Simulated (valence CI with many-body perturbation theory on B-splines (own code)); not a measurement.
**Bk⁶⁶⁺: calculated level list**

Calculated by valence CI with perturbative core correlation (CI+MBPT): three valence electrons over a frozen Dirac-Fock core [Ar] 3d10, radial functions for each j: 9 s, 9 p, 8 d, 6 f, 3 g, 1 h, with the one-electron correlation potential Σ1, the two-electron term Σ2, the three-electron term Σ3, Breit, model QED; selected CI, second order for the rest, scaled by the run's own slope (own B-spline code, finite nucleus).

No measured spectrum was set against this ion. As an estimate, large intervals hold to a few tenths of a per cent, small ones and those within an open d or f shell to about a per cent.

Levels 1 to 36 of 36, with energies above the lowest level, (4s^2 4p1/2) J=1/2. "Leading %" is the weight of the configuration and term that name the level; weights of strongly mixed levels are sums over their largest components and can fall short, so below about 35 % the name and the second component can differ from the true leading terms, or belong to a minority configuration. In the jj column 3d3/2^4 stands for four electrons in 3d with j = 3/2.

```csv
No.,Configuration,Term,J,E (× 10³ cm⁻¹),Leading %,Second component,Leading jj,g
1,4s²4p,²P°,1/2,0.00,100,,4s^2 4p1/2 (100 %),0.651
2,4s4p²,⁴P,1/2,1317.3,49,32 % 4s4p² ²S,4s 4p1/2^2 (100 %),2.060
3,4s²4p,²P°,3/2,3408.8,99,,4s^2 4p3/2 (99 %),1.324
4,4s4p²,⁴P,3/2,4554.3,88,9 % 4s4p² ²D,4s 4p1/2 4p3/2 (100 %),1.625
5,4s4p²,²D,5/2,4659.7,64,36 % 4s4p² ⁴P,4s 4p1/2 4p3/2 (99 %),1.332
6,4s4p²,²D,3/2,4796.1,56,36 % 4s4p² ²P,4s 4p1/2 4p3/2 (95 %),1.008
7,4s4p²,²P,1/2,4817.3,68,31 % 4s4p² ⁴P,4s 4p1/2 4p3/2 (99 %),1.291
8,4s²4d,²D,3/2,5408.2,95,,4s^2 4d3/2 (95 %),0.801
9,4s²4d,²D,5/2,6069.7,98,,4s^2 4d5/2 (98 %),1.194
10,4p³,²P°,3/2,6104.7,46,26 % 4p³ ²D°,4p1/2^2 4p3/2 (94 %),1.311
11,4s4p4d,⁴F°,3/2,6452.6,76,18 % 4s4p4d ²D°,4s 4p1/2 4d3/2 (98 %),0.511
12,4s4p4d,⁴F°,5/2,6553.1,40,34 % 4s4p4d ²F°,4s 4p1/2 4d3/2 (99 %),1.016
13,4s4p4d,⁴D°,1/2,6707.3,54,40 % 4s4p4d ²P°,4s 4p1/2 4d3/2 (100 %),0.418
14,4s4p4d,²P°,3/2,6737.2,31,30 % 4s4p4d ⁴D°,4s 4p1/2 4d3/2 (95 %),1.248
15,4s4p4d,⁴P°,5/2,7230.3,39,31 % 4s4p4d ⁴D°,4s 4p1/2 4d5/2 (100 %),1.358
16,4s4p4d,²F°,7/2,7311.1,39,38 % 4s4p4d ⁴F°,4s 4p1/2 4d5/2 (98 %),1.233
17,4s4p4d,²F°,5/2,7380.9,51,22 % 4s4p4d ²D°,4s 4p1/2 4d5/2 (99 %),1.032
18,4s4p4d,²P°,3/2,7399.8,39,33 % 4s4p4d ²D°,4s 4p1/2 4d5/2 (96 %),1.114
19,4p²4d,²D,3/2,7963.8,42,33 % 4p²4d ⁴F,4p1/2^2 4d3/2 (99 %),0.782
20,4s4p²,⁴P,5/2,8020.9,63,36 % 4s4p² ²D,4s 4p3/2^2 (99 %),1.444
21,4s²4f,²F°,5/2,8099.7,99,,4s^2 4f5/2 (99 %),0.849
22,4s4p²,²S,1/2,8220.9,68,20 % 4s4p² ⁴P,4s 4p3/2^2 (99 %),1.952
23,4s4p²,²P,3/2,8257.5,59,31 % 4s4p² ²D,4s 4p3/2^2 (99 %),1.192
24,4s²4f,²F°,7/2,8317.3,98,,4s^2 4f7/2 (98 %),1.136
25,4p²4d,²D,5/2,8724.4,35,19 % 4p²4d ⁴D,4p1/2^2 4d5/2 (97 %),1.188
26,4s4p4f,⁴G,5/2,9250.5,66,12 % 4s4p4f ⁴F,4s 4p1/2 4f5/2 (99 %),0.703
27,4s4p4f,⁴G,7/2,9334.3,40,27 % 4s4p4f ²G,4s 4p1/2 4f5/2 (98 %),0.995
28,4s4p4f,²D,5/2,9388.0,29,24 % 4s4p4f ²F,4s 4p1/2 4f5/2 (98 %),1.060
29,4s4p4f,⁴F,3/2,9394.0,48,39 % 4s4p4f ²D,4s 4p1/2 4f5/2 (99 %),0.646
30,4p³,⁴S°,3/2,9463.0,54,44 % 4p³ ²D°,4p1/2 4p3/2^2 (98 %),1.445
31,4p³,²D°,5/2,9477.8,92,,4p1/2 4p3/2^2 (92 %),1.181
32,4s4p4f,⁴D,7/2,9485.9,38,27 % 4s4p4f ⁴F,4s 4p1/2 4f7/2 (99 %),1.220
33,4s4p4f,²G,9/2,9572.1,40,33 % 4s4p4f ⁴G,4s 4p1/2 4f7/2 (100 %),1.181
34,4p³,²P°,1/2,9573.8,94,5 % 4s4p4d ²P°,4p1/2 4p3/2^2 (94 %),0.656
35,4s4p4f,²G,7/2,9600.9,44,26 % 4s4p4f ²F,4s 4p1/2 4f7/2 (98 %),1.054
36,4s4p4f,²D,5/2,9618.8,42,31 % 4s4p4f ²F,4s 4p1/2 4f7/2 (95 %),1.062
```

The ionisation energy to 4s² ¹S0 of the next ion comes out as 5037.5 eV (NIST: 5040 ± 40 eV (theoretical)). All 36 levels together are meant to be complete up to 9856.9 × 10³ cm⁻¹.

Run time: the calculation behind this took 29 s on one thread of Arm Neoverse V2. The host was shared with other jobs, which can slow a run.
